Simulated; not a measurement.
Reactions of CH6O3Si2 (`O[Si]1(O[SiH3])CO1`).

Program: an electronic-structure code. Geometries: PBE0-D4/def2-TZVP. ΔE: electronic, gas phase. CBS: MP2 limit from def2 TZ/QZ plus the TZ coupled-cluster correction, frozen cores. This one scheme is used for every species. DFT in def2-TZVPP. B3LYP here is the variant with VWN-RPA as its local correlation; programs differ in this. Elements past krypton have def2 core potentials. For Br, Ga, In, Nb, Sb, Sc outer-core shells are correlated without core-valence functions, which leaves a few kJ/mol of doubt a bond. Scalar relativity is left out up to krypton. Each species was taken in one conformer, which may not be the lowest.

```
                                                                                              reaction  PBE0-D4 (kcal/mol)  B3LYP-D4 (kcal/mol)  ωB97M-V (kcal/mol)  B2PLYP (kcal/mol)  CCSD(T)/CBS(def2) (kcal/mol)
                 `O[Si]1(O[SiH3])CO1` + `[F][In]([F])[SH]` → `O[Si]1(F)CO1` + `[F][In]([SH])[O][SiH3]`                -0.5                  0.1                -0.8               -1.6                          -2.2
                  `O[Si]1(O[SiH3])CO1` + `[OH][Ga]([F])[F]` → `[F][Ga]([F])[O][SiH3]` + `O[Si]1(O)CO1`                 1.7                  2.1                 1.7                1.5                           1.6
              `O[Si]1(O[SiH3])CO1` + `[OH][In]([SH])[Br]` → `[SiH3][O][In]([SH])[Br]` + `O[Si]1(O)CO1`                 0.7                  1.3                 0.5                0.7                           0.1
              `O[Si]1(O[SiH3])CO1` + `[OH][Sc]([OH])[OH]` → `[OH][Sc]([OH])[O][SiH3]` + `O[Si]1(O)CO1`                -2.9                 -2.1                -2.5               -3.0                          -3.2
                                         `O[Si]1(O[SiH3])CO1` + `C#CO` → `C#CO[SiH3]` + `O[Si]1(O)CO1`                 3.2                  3.4                 3.2                2.6                           3.1
                               `O[Si]1(O[SiH3])CO1` + `CC[SiH2]O` → `CC[SiH2]O[SiH3]` + `O[Si]1(O)CO1`                -1.0                 -0.9                -0.8               -0.7                          -0.8
                              `O[Si]1(O[SiH3])CO1` + `[OH][SbH2]` → `[SiH3][O][SbH2]` + `O[Si]1(O)CO1`                 0.9                  1.2                 0.8                0.9                           1.0
`O[Si]1(O[SiH3])CO1` + `[O]=[Nb]([OH])([OH])[Cl]` → `[SiH3]O[Si]1(Cl)CO1` + `[O]=[Nb]([OH])([OH])[OH]`                 9.9                 10.2                10.0               11.4                          11.0
                     `O[Si]1(O[SiH3])CO1` + `[SiH3]N[SiH2]S` → `O[Si]1(S)CO1` + `[SiH3]N[SiH2]O[SiH3]`                 0.3                  0.1                 0.3                0.6                           0.5
```

Largest T1 diagnostic: 0.022, for `[O]=[Nb]([OH])([OH])[OH]`.

Wall times of runs on species here (5 to 15 atoms): PBE0-D4/def2-TZVPP single point (23 runs), 0.45 to 8.5 s each on 2 to 4 threads, plus one NVIDIA H100 GPU for 3 of the runs; B3LYP-D4/def2-TZVPP single point (23 runs), 0.65 to 12 s each on 2 to 4 threads, plus one NVIDIA H100 GPU for 3 of the runs; B97M-V/def2-TZVPP single point (15 runs), 1.4 to 17 s each on 2 to 4 threads; PBE0-D4/def2-TZVP relaxation (23 runs), 3.5 s to 4 min each on 2 to 4 threads, plus one NVIDIA H100 GPU for 5 of the runs; CCSD(T)/def2-TZVPP single point (23 runs), 2.7 s to 7.3 min each on 2 to 4 threads, plus one NVIDIA H100 GPU for 5 of the runs; PBE0-D4/def2-TZVP vibrational analysis (15 runs), 10 s to 4.4 min each on 2 to 4 threads. They ran on various AMD EPYC, Arm Neoverse and Intel Xeon processors (where recorded). Some hosts and some GPUs were shared with other jobs. The program was a development build.
